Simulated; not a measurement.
Someone proposes this structure and relaxes it. Li3O, start arrangement: zigzag chain, atoms in the order Li-O-Li-Li.

```xyz
4

Li    -0.5480     0.0000    -2.8604
O      0.5480     0.0000    -0.9535
Li    -0.5480     0.0000     0.9535
Li     0.5480     0.0000     2.8604
```
Charge 0, spin multiplicity 2.

Task: What does the optimisation end at, by r2SCAN0/def2-TZVP, unrestricted as run?

Result: After 17 energy evaluations the energy has fallen by 110.4 kcal/mol and the atoms rearrange to a network that is planar, 6 bonds (3 Li with 3 neighbours, 1 O with 3 neighbours). Against the start: Newly counted as bonds: Li1–Li3 (3.81 → 2.89 Å), Li1–Li4 (5.82 → 2.89 Å), O2–Li4 (3.81 → 1.67 Å). The end point (D3h, O at the centre of a triangle of Li): minimum.

Final geometry:
```xyz
4

Li     0.4885     0.0263    -1.5935
O     -0.0013    -0.0002     0.0020
Li    -1.6271    -0.0646     0.3724
Li     1.1400     0.0386     1.2191
```

At the end point <S²> = 0.75. The multiplicity was held at 2; other spin states were not compared, and one may lie lower. Bonds are judged by distance (1.2 times the sum of covalent radii, 1.32 for bridging hydrogen, 1.5 where pieces are held stiffly; atoms across a flat four-ring of two O, N, S or halogen bridges, and doubly bridged s-block atoms, are not joined).
